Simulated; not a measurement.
Several starts with the same atoms were relaxed. C2H11NSi2, drawn as C[C@H](N)[SiH2][SiH3]. Multiplicity 1 throughout.

Atoms are numbered as in this geometry, which each start damages in one way:

```xyz
16

C     -1.8889     0.9904     0.6754
C     -0.6032     0.7111    -0.0998
N     -0.9230     0.3439    -1.4792
Si     0.3975    -0.6415     0.7541
Si     2.3722    -0.8935    -0.2595
H     -2.5243     0.0798     0.7218
H     -1.6508     1.3201     1.7094
H     -2.4617     1.7996     0.1746
H      0.0108     1.6379    -0.1053
H     -1.3860    -0.5945    -1.4911
H     -0.0320     0.2622    -2.0206
H     -0.3462    -1.9090     0.7079
H      0.6268    -0.2631     2.1563
H      2.1560    -1.3052    -1.6543
H      3.1540    -1.9226     0.4416
H      3.0989     0.3843    -0.2313
```
Charge 0, spin multiplicity 1.

A. bond Si5-H15 stretched by 0.9 A
B. H16 moved onto Si4
C. H14 moved onto C1

### Question
Which starts end as the molecule drawn (same bond graph) with PBE0/def2-TZVP, restricted?

### Answer
A, B. The others end as: C → complex of CH7NSi2 + CH4 (closest contact N···H 2.7 Å), C.NC1[SiH2][SiH2]1.

```
   first stationary point  ΔE (kcal/mol)
-  ----------------------  -------------
A                 minimum            0.0
B                 minimum            0.0
C       very flat minimum           29.5
```

ΔE is the electronic energy of the final structure above the lowest one found. Bonds are judged by distance (1.2 times the sum of covalent radii, 1.32 for bridging hydrogen, 1.5 where pieces are held stiffly; atoms across a flat four-ring of two O, N, S or halogen bridges, and doubly bridged s-block atoms, are not joined). These are local relaxations, not a global search.
C: Distances between the pieces and their soft modes are only loosely converged.
